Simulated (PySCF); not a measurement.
Compound: C6H15OPSi.
SMILES with atom numbers: `[CH3:1][SiH:2]([CH3:3])[P:4]1[CH2:5][CH2:6][O:7][CH2:8][CH2:9]1`

Structure used (GFN2-xTB), in Å, numbered top down from 1:
```xyz
24
C6H15OPSi angstrom
C      2.816    1.341   -0.078
Si     1.709   -0.124    0.423
C      2.564   -1.774    0.011
P     -0.152   -0.009   -0.845
C     -1.214   -1.264    0.035
C     -2.681   -0.969   -0.277
O     -3.121    0.261    0.247
C     -2.492    1.373   -0.342
C     -0.995    1.446   -0.041
H      3.772    1.302    0.434
H      3.010    1.329   -1.146
H      2.350    2.292    0.160
H      1.454   -0.062    1.880
H      2.753   -1.854   -1.055
H      1.952   -2.623    0.299
H      3.516   -1.861    0.525
H     -1.056   -1.218    1.115
H     -0.957   -2.263   -0.320
H     -3.327   -1.723    0.184
H     -2.835   -0.988   -1.368
H     -2.647    1.357   -1.434
H     -3.007    2.244    0.074
H     -0.584    2.370   -0.451
H     -0.841    1.436    1.041
```

Definitions: NICS(0) = −σiso at the ring centroid; NICS(1) = −σiso and NICS(1)zz = −σzz at ±1 Å along the ring normal z. Level: GIAO PBE0/pcSseg-1 (PySCF, non-relativistic, gas phase) on the GFN2-xTB geometry, one conformer.

Ring bond lengths (Å), with Mayer bond orders in brackets: P4–C5 1.864 (0.93), C5–C6 1.529 (1.02), C6–O7 1.407 (0.95), O7–C8 1.407 (0.95), C8–C9 1.529 (1.02), C9–P4 1.864 (0.93).

Q: What do the NICS probes read (ppm)?

A: 
```csv
ring,type,NICS(0),"NICS(1), two faces","NICS(1)zz, two faces",rms pucker (Å),"centre to ring atoms, mean (Å)"
P4–C5–C6–O7–C8–C9,6-membered ring with O and P; formal bonds all single,-2.6,-2.2 / -1.9,4.6 / 3.5,0.28,1.52
```

Q: What do they say, and how far can they be read as aromaticity?

A: 
- P4–C5–C6–O7–C8–C9: mean NICS(1)zz 4.0 ppm, deshielded. C5, C6, C8, C9 have four or more neighbours, so the value isn't read as a sign of a π ring current.

Hardware: an Arm Neoverse V2 with one thread (shared host). Cost: 59 s wall, 1.1 GiB resident at most. This is the whole shielding run at PBE0/pcSseg-1, SCF included.
